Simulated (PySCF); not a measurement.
Members of one series of related molecules.

All values: PBE0/pcSseg-1 (PySCF) at GFN2-xTB geometries, gas phase, one conformer each.

(1) Rank by HOMO–LUMO gap, highest first.
A. `C=C[Si@](O)(C=O)[SiH2]C(N)=O`
B. `C=C[Si@@](O)([SiH3])C=O`
C. `C=C[Si@@](O)(C=O)[SiH2]N[SiH3]`

Answers

(1) B (5.23 eV), C (5.11 eV), A (4.77 eV).

All values together:

```tsv
SMILES	change	formula	μ (D)	HOMO (eV)	LUMO (eV)	lowest IAO charge (e)	highest IAO charge (e)	lowest Hirshfeld charge (e)	highest Hirshfeld charge (e)
C=C[Si@@](O)([SiH3])C=O	parent	C3H8O2Si2	1.87	-6.92	-1.69	-0.790 (O)	+0.970 (Si)	-0.303 (O)	+0.351 (Si)
C=C[Si@](O)(C=O)[SiH2]SC	H on Si replaced by SCH3	C4H10O2SSi2	1.71	-6.85	-1.73	-0.786 (O)	+0.978 (Si)	-0.298 (O)	+0.351 (Si)
C=C[Si@@](O)(C=O)[SiH2]C[SiH3]	H on Si replaced by CH2SiH3	C4H12O2Si3	1.93	-6.88	-1.70	-0.808 (C)	+0.953 (Si)	-0.299 (O)	+0.344 (Si)
C=C[Si@@](O)(C=O)[SiH2]C#N	H on Si replaced by CN	C4H7NO2Si2	2.64	-7.27	-2.10	-0.790 (O)	+0.980 (Si)	-0.306 (O)	+0.360 (Si)
C=C[Si@](O)(C=O)[SiH2]C(N)=O	H on Si replaced by CONH2	C4H9NO3Si2	4.53	-6.70	-1.93	-0.784 (O)	+0.948 (Si)	-0.300 (O)	+0.342 (Si)
C=C[Si@](O)(C=O)[SiH2]F	H on Si replaced by F	C3H7FO2Si2	1.75	-7.02	-1.87	-0.791 (O)	+0.935 (Si)	-0.303 (O)	+0.350 (Si)
C=C[Si@](O)(C=O)[SiH2]P	H on Si replaced by PH2	C3H9O2PSi2	1.99	-6.84	-1.80	-0.792 (O)	+0.964 (Si)	-0.303 (O)	+0.342 (Si)
C=C[Si@](O)(C=O)[SiH2]C	H on Si replaced by CH3	C4H10O2Si2	2.20	-6.80	-1.59	-0.792 (O)	+0.960 (Si)	-0.304 (O)	+0.346 (Si)
C#C[SiH2][Si@](O)(C=C)C=O	H on Si replaced by ethynyl	C5H8O2Si2	1.99	-6.90	-1.71	-0.789 (O)	+0.973 (Si)	-0.303 (O)	+0.352 (Si)
C=C[Si@](O)(C=O)[SiH2]CF	H on Si replaced by CH2F	C4H9FO2Si2	2.54	-6.84	-1.64	-0.789 (O)	+0.968 (Si)	-0.302 (O)	+0.348 (Si)
C=C[Si@@](O)(C=O)[SiH2]OC	H on Si replaced by OCH3	C4H10O3Si2	2.55	-6.76	-1.59	-0.794 (O)	+0.953 (Si)	-0.304 (O)	+0.347 (Si)
C=C[Si@@](O)(C=O)[SiH2]N[SiH3]	H on Si replaced by NHSiH3	C3H11NO2Si3	2.19	-6.87	-1.76	-0.942 (N)	+0.950 (Si)	-0.335 (N)	+0.354 (Si)
```

Conformers: `[CH2:1]=[CH:2][Si@@:3]([OH:4])([SiH3:5])[CH:6]=[O:7]` with C1–C2–Si3–O4 -7°, C2–Si3–O4–H -96°, C2–Si3–C6–O7 120°; `[CH2:1]=[CH:2][Si@:3]([OH:4])([CH:5]=[O:6])[SiH2:7][S:8][CH3:9]` with C1–C2–Si3–O4 0°, C2–Si3–O4–H -84°, C2–Si3–C5–O6 115°, C2–Si3–Si7–S8 59°, Si3–Si7–S8–C9 -179°; `[CH2:1]=[CH:2][Si@@:3]([OH:4])([CH:5]=[O:6])[SiH2:7][CH2:8][SiH3:9]` with C1–C2–Si3–O4 12°, C2–Si3–O4–H 96°, C2–Si3–C5–O6 -120°, C2–Si3–Si7–C8 -152°, Si3–Si7–C8–Si9 -55°; `[CH2:1]=[CH:2][Si@@:3]([OH:4])([CH:5]=[O:6])[SiH2:7][C:8]#[N:9]` with C1–C2–Si3–O4 149°, C2–Si3–O4–H 99°, C2–Si3–C5–O6 -117°, C2–Si3–Si7–C8 -61°; `[CH2:1]=[CH:2][Si@:3]([OH:4])([CH:5]=[O:6])[SiH2:7][C:8]([NH2:9])=[O:10]` with C1–C2–Si3–O4 -3°, C2–Si3–O4–H 59°, C2–Si3–C5–O6 -83°, C2–Si3–Si7–C8 53°, Si3–Si7–C8–N9 40°; `[CH2:1]=[CH:2][Si@:3]([OH:4])([CH:5]=[O:6])[SiH2:7][F:8]` with C1–C2–Si3–O4 -2°, C2–Si3–O4–H -88°, C2–Si3–C5–O6 116°, C2–Si3–Si7–F8 61°; `[CH2:1]=[CH:2][Si@:3]([OH:4])([CH:5]=[O:6])[SiH2:7][PH2:8]` with C1–C2–Si3–O4 -13°, C2–Si3–O4–H -102°, C2–Si3–C5–O6 121°, C2–Si3–Si7–P8 -59°, Si3–Si7–P8–H -47° and 45°; `[CH2:1]=[CH:2][Si@:3]([OH:4])([CH:5]=[O:6])[SiH2:7][CH3:8]` with C1–C2–Si3–O4 -14°, C2–Si3–O4–H -97°, C2–Si3–C5–O6 121°, C2–Si3–Si7–C8 -59°; `[CH:1]#[C:2][SiH2:3][Si@:4]([OH:5])([CH:6]=[CH2:7])[CH:8]=[O:9]` with C2–Si3–Si4–O5 -173°, Si3–Si4–O5–H 139°, Si3–Si4–C6–C7 119°, Si3–Si4–C8–O9 -117°; `[CH2:1]=[CH:2][Si@:3]([OH:4])([CH:5]=[O:6])[SiH2:7][CH2:8][F:9]` with C1–C2–Si3–O4 -7°, C2–Si3–O4–H -90°, C2–Si3–C5–O6 116°, C2–Si3–Si7–C8 48°, Si3–Si7–C8–F9 43°; `[CH2:1]=[CH:2][Si@@:3]([OH:4])([CH:5]=[O:6])[SiH2:7][O:8][CH3:9]` with C1–C2–Si3–O4 7°, C2–Si3–O4–H 85°, C2–Si3–C5–O6 -116°, C2–Si3–Si7–O8 -56°, Si3–Si7–O8–C9 177°; `[CH2:1]=[CH:2][Si@@:3]([OH:4])([CH:5]=[O:6])[SiH2:7][NH:8][SiH3:9]` with C1–C2–Si3–O4 12°, C2–Si3–O4–H -179°, C2–Si3–C5–O6 89°, C2–Si3–Si7–N8 -89°, Si3–Si7–N8–Si9 177°.

Q: Give the shifts from the parent, `C=C[Si@@](O)([SiH3])C=O`.

A: 
```
                        SMILES  change in μ (D)  change in HOMO (eV)  change in LUMO (eV)
      C=C[Si@](O)(C=O)[SiH2]SC            -0.16                +0.07                -0.04
C=C[Si@@](O)(C=O)[SiH2]C[SiH3]            +0.06                +0.04                -0.01
    C=C[Si@@](O)(C=O)[SiH2]C#N            +0.77                -0.35                -0.41
  C=C[Si@](O)(C=O)[SiH2]C(N)=O            +2.66                +0.22                -0.24
       C=C[Si@](O)(C=O)[SiH2]F            -0.12                -0.10                -0.18
       C=C[Si@](O)(C=O)[SiH2]P            +0.12                +0.08                -0.11
       C=C[Si@](O)(C=O)[SiH2]C            +0.33                +0.12                +0.10
     C#C[SiH2][Si@](O)(C=C)C=O            +0.12                +0.02                -0.02
      C=C[Si@](O)(C=O)[SiH2]CF            +0.67                +0.08                +0.05
     C=C[Si@@](O)(C=O)[SiH2]OC            +0.68                +0.16                +0.10
C=C[Si@@](O)(C=O)[SiH2]N[SiH3]            +0.32                +0.05                -0.07
```

Timing: 12 timed runs behind this (PBE0/pcSseg-1 NMR shielding; inputs of 15 to 21 atoms) took 44 s to 2.4 min of wall time each (median 56 s), on one thread of Arm Neoverse N1 or Arm Neoverse V1. The hosts were shared, so the times are rough.
